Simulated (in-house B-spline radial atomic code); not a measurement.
Ionisation energies with and without relativity, with size and susceptibility from the Dirac run. Dirac energy differences include first-order Breit, QED and recoil terms. NIST's values go from ground level to ground level; the uncertainty of those that are theory runs from under 0.1 % in few-electron ions to several per cent in heavy many-electron ones. Computed with a B-spline radial code for spherical atoms: non-relativistic Hartree-Fock and Dirac-Hartree-Fock, averages of the configuration (point nuclei without relativity, finite nuclei with it).

For ions that NIST doesn't list, the configuration is carried over from the isoelectronic series.

```tsv
ion	configuration	configuration after	ionisation non-relativistic (eV)	ionisation Dirac Breit and QED (eV)	tabulated value (eV)	tabulated kind	radius at density 0.001 (bohr)	diamagnetic susceptibility (10⁻⁶ cm³/mol)
Lr6+	[Rn] 5f11	[Rn] 5f10	115.45	101.41	96	tabulated theory	2.866	-29.971
Rf6+	[Rn] 5f12	[Rn] 5f11	?	?	?	tabulated theory	?	?
Db6+	[Rn] 5f13	[Rn] 5f12	120.19	105.10	98.9	tabulated theory	2.817	-29.44
Sg6+	[Rn] 5f14	[Rn] 5f13	?	?	?	tabulated theory	?	?
Bh6+	[Rn] 5f14 6d1	[Rn] 5f14	75.30	72.53	74.9	semi-empirical	2.961	-30.237
Hs6+	[Rn] 5f14 6d2	[Rn] 5f14 6d1	78.00	75.13	78.1	semi-empirical	3.039	-31.133
Mt6+	[Rn] 5f14 6d3	[Rn] 5f14 6d2	80.70	77.73	-	-	3.071	-31.884
Ds6+	[Rn] 5f14 6d4	[Rn] 5f14 6d3	83.40	80.35	-	-	3.079	-32.513
Rg6+	[Rn] 5f14 6d5	[Rn] 5f14 6d4	86.12	82.97	-	-	3.074	-33.035
Cn6+	[Rn] 5f14 6d5 7s1	[Rn] 5f14 6d5	?	?	-	-	?	?
Fl6+	[Rn] 5f14 6d6 7s2	[Rn] 5f14 6d5 7s2	-	95.30	-	-	3.226	-36.166
```

Task: Fill in the row of Rf6+.

Result: ionisation non-relativistic (eV): 117.83; ionisation Dirac Breit and QED (eV): 103.27; tabulated value (eV): 102; radius at density 0.001 (bohr): 2.841; diamagnetic susceptibility (10⁻⁶ cm³/mol): -29.707.

Task: Fill in the row of Sg6+.

Result: ionisation non-relativistic (eV): 122.54; ionisation Dirac Breit and QED (eV): 106.89; tabulated value (eV): 109; radius at density 0.001 (bohr): 2.794; diamagnetic susceptibility (10⁻⁶ cm³/mol): -29.172.

Task: Fill in the row of Cn6+.

Result: ionisation non-relativistic (eV): 63.39; ionisation Dirac Breit and QED (eV): 77.39; radius at density 0.001 (bohr): 3.215; diamagnetic susceptibility (10⁻⁶ cm³/mol): -34.646.

Cost: 43 timed runs behind this took 0.1 to 2.2 s of wall time each (median 0.91 s), on one thread (processor not recorded).
